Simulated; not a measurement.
All-electron atom: Fr86+ in 1s1.

Calculated with a radial shooting solver on a logarithmic mesh with Libxc functionals: scalar-relativistic Kohn-Sham, PBE, spin-polarised, spherical densities, finite nucleus; open shells are filled with parallel spins first (spin-orbit coupling, left out, can overturn this in heavy ions); Fermi nuclear charge, rms radius 5.6951 fm.

Energy parts (hartree):
part                      energy
total                 -4265.7193
kinetic                5501.7569
electron-nucleus      -9767.4412
Hartree                  32.6552
exchange-correlation    -32.6902

Orbitals (lengths in bohr, moments of r in powers of bohr; r(max) is where P^2 peaks):
orbital  occ.  eigenvalue (hartree)  <1/r>      <r^4>      <r>    r(max)
1s up       1             -4241.839  112.3  2.498e-07  0.01465  0.008891

The highest occupied level is 1s up at -115426 eV. The spin density at the nucleus is 1902672 e/bohr^3 (1s 1902672).

Run time: the calculation behind this took 0.03 s on one thread (processor not recorded).
